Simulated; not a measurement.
Md III, 99 electrons, occupied as [Rn] 5f12.5 7s0.5 (fractional occupations, a model configuration). All-electron calculation, Dirac Kohn-Sham, PBEsol, spin-unpolarised, spherical densities, finite nucleus; open shells are shared between the two j in proportion to 2j + 1; Fermi nuclear charge, rms radius 5.89 fm (estimated from 0.836 A^(1/3) + 0.57 fm). Program: a radial shooting solver on a logarithmic mesh with Libxc functionals.

Normalised radial functions P(r) = r R(r) (large component), r in bohr:

r,6p1/2,5f5/2,7s1/2
0.0007977,0.0160,0.0000,0.0293
0.001279,0.0238,0.0000,0.0379
0.00205,0.0360,0.0000,0.0468
0.003287,0.0552,0.0000,0.0534
0.00527,0.0853,0.0000,0.0523
0.008381,0.1279,0.0002,0.0355
0.01344,0.1774,0.0008,-0.0045
0.02154,0.1974,0.0041,-0.0583
0.03454,0.1103,0.0183,-0.0764
0.05537,-0.1243,0.0709,0.0052
0.08876,-0.2683,0.2184,0.1096
0.1423,0.0813,0.4672,-0.0078
0.2281,0.3577,0.5349,-0.1470
0.3658,-0.3234,-0.0271,0.1380
0.5864,-0.3213,-0.8674,0.0803
0.9326,0.7866,-1.0174,-0.3296
1.495,0.8941,-0.5890,0.0373
2.397,0.2914,-0.2042,0.6246
3.843,0.0273,-0.0381,0.5050
6.161,0.0004,-0.0026,0.1159
9.877,0.0000,0.0000,0.0048

6p1/2: eigenvalue -55.114 eV, 4 radial nodes at r = 0.0443, 0.132, 0.305, 0.675 bohr, <r> = 1.36 bohr, 90 % of the charge inside 1.96 bohr. 5f5/2: eigenvalue -24.473 eV, 1 radial node at r = 0.360 bohr, <r> = 1.04 bohr, 90 % of the charge inside 1.66 bohr. 7s1/2: eigenvalue -16.773 eV, 6 radial nodes at r = 0.0129, 0.0543, 0.140, 0.304, 0.634, 1.46 bohr, <r> = 3.13 bohr, 90 % of the charge inside 4.48 bohr.

Timing: the run behind this took 0.23 s of wall time on one thread (processor not recorded).
